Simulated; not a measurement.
**1,1-elimination that frees a divalent centre**

Start structure (Ge₂H₅Cl, singlet), relaxed at PBE0-D4/def2-TZVP:

```tsv
atom	x (Å)	y (Å)	z (Å)
Ge1	-0.2369	-0.1483	1.2262
Ge2	0.1952	0.3273	-1.1093
Cl3	0.5829	-1.5696	-2.0823
H4	-1.0061	0.9446	-1.8427
H5	1.4477	1.1877	-1.3391
H6	-1.4567	-1.0720	1.3343
H7	-0.5185	1.1639	1.9760
H8	0.9923	-0.8335	1.8368
```

The step: Ge₂H₅Cl ([Cl][GeH2][GeH3]) → GeH₃Cl ([Cl][GeH3]) + GeH₂ (still joined by a long Ge–Cl bond); bonds formed: Ge1–Cl3; bonds broken: Ge1–Ge2; bonds weakened to dative contacts: Ge2–Cl3. Basis: def2-TZVPP and def2-QZVPP; cores frozen in the correlated methods. Filled d shells of the heavier atoms are correlated. The def2 sets are not built for correlating such inner shells, so the correlated values are less sure here. Extrapolation: Hartree–Fock as exp(−7.88 √X), correlation as X^−2.97. Energies below are by CCSD(T) at an estimated basis limit (MP2 extrapolated from triple and quadruple zeta, plus CCSD(T) − MP2 in triple zeta).

(1) What are the electronic barrier and the energy of the step, from the start structure to the end structure? (Judge from chemistry; the value comes from the calculation.)

T1 diagnostic: at most 0.013.

Results:

(1) Computed: Barrier 2.059 eV; step energy 1.657 eV (uphill); reverse barrier, their difference, 0.402 eV. Barrier and step energy count from the start structure, the reverse barrier from the end structure.

The saddle point: One imaginary mode of 212i cm⁻¹.
| pair | start (Å) | saddle (Å) | end (Å) |
| --- | --- | --- | --- |
| Ge1–Cl3 | 3.69 | 2.39 | 2.20 |
| Ge1–Ge2 | 2.42 | 2.75 | 3.49 |
| Ge2–Cl3 | 2.17 | 2.44 | 2.61 |

Zero-point energy (harmonic, PBE0-D4): ZPE is 1.101 eV at the start and 1.055 eV at the saddle, so the barrier goes from 2.059 to 2.013 eV.

Losses and insertions of silylenes and their heavier kin drive the gas-phase chemistry of silicon and germanium vapour deposition.

Labels in which every atom is bracketed show which atoms are joined, not bond orders.

For scale, one of the runs: CCSD(T)/def2-TZVPP, 208 basis functions, launched by `dft run in.yaml --threads 4 --pin off --events-out ev --progress --plain --max-ram 9574MiB`. Time: 2.6 min of wall clock on 4 CPU threads of an Intel Xeon; the host was shared. Peak host memory: 2.7 GiB.
